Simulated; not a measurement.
Reactions of `[SiH3][SiH2][GeH3]`.

Isolated molecules relaxed with PBE0-D4/def2-TZVP; ΔE leaves out vibrations. CBS: MP2 limit from def2 TZ/QZ plus the TZ coupled-cluster correction, frozen cores. This one scheme is used for every species, atoms too. Functionals use def2-TZVPP. Open shells (•) are unrestricted, without spin–orbit coupling. Spin–orbit coupling would lower the free atoms: a little for Si; clearly for Ge. For Ge, Se outer-core shells are correlated without core-valence functions, so the limit isn't a true one: a few kJ/mol of doubt a bond, and 10 to 20 or more in all where bonds break to atoms. Scalar relativity is left out up to krypton. One conformer a species, not always the lowest.

| reaction | CCSD(T)/CBS(def2) (kJ/mol) |
| --- | --- |
| `[SiH3][SiH2][GeH3]` + `C[SiH](N)N` → `C[Si](N)(N)[SiH3]` + `[SiH3][GeH3]` | 16 |
| `[SiH3][SiH2][GeH3]` + `OBOCF` → `OBO[SiH2][SiH3]` + `F[CH2][GeH3]` | -79 |
| `[SiH3][SiH2][GeH3]` + `CCN` → `CC[NH][GeH3]` + `[SiH3][SiH3]` | 23 |
| `[SiH3][SiH2][GeH3]` → `[SiH2][GeH3]`• + `[SiH3]`• | 331 |
| `[SiH3][SiH2][GeH3]` + `OC(O)=[Se]` → `OC(=[Se])O[SiH3]` + `[SiH3][GeH3]` | ? |
| `[SiH3][SiH2][GeH3]` + `C=CN[SiH2]Cl` → `C=C[N]([GeH3])[SiH2]Cl` + `[SiH3][SiH3]` | 11 |
| `[SiH3][SiH2][GeH3]` → Ge• + 8 H• + 2 Si• | ? |
| `[SiH3][SiH2][GeH3]` + `CC(=N)CF` → `CC(=N)C[SiH3]` + `F[SiH2][GeH3]` | -195 |
| `[SiH3][SiH2][GeH3]` + NH₃ → `N[SiH2][GeH3]` + SiH₄ | -29 |
| `[SiH3][SiH2][GeH3]` + `CO[CH2][AlH2]` → `[AlH2][CH2][SiH3]` + `CO[SiH2][GeH3]` | ? |

(1) Fill in the missing values. (Estimate.)

Largest T1 diagnostic: 0.016, for `OC(=[Se])O[SiH3]`.

Results:

(1) Computed: `[SiH3][SiH2][GeH3]` + `OC(O)=[Se]` → `OC(=[Se])O[SiH3]` + `[SiH3][GeH3]`: -77.0 kJ/mol; `[SiH3][SiH2][GeH3]` → Ge• + 8 H• + 2 Si•: +3041.5 kJ/mol; `[SiH3][SiH2][GeH3]` + `CO[CH2][AlH2]` → `[AlH2][CH2][SiH3]` + `CO[SiH2][GeH3]`: -184.7 kJ/mol.

Wall times of runs on species here (4 to 15 atoms): PBE0-D4/def2-TZVPP single point (25 runs), 0.45 to 9 s each on 2 to 4 threads, plus one NVIDIA H100 GPU for 2 of the runs; PBE0-D4/def2-TZVP vibrational analysis (21 runs), 7.5 s to 3.2 min each on 2 to 4 threads, plus one NVIDIA H100 GPU for one of the runs. They ran on various AMD EPYC, Arm Neoverse and Intel Xeon processors (where recorded). Some hosts and some GPUs were shared with other jobs. The program was a development build.
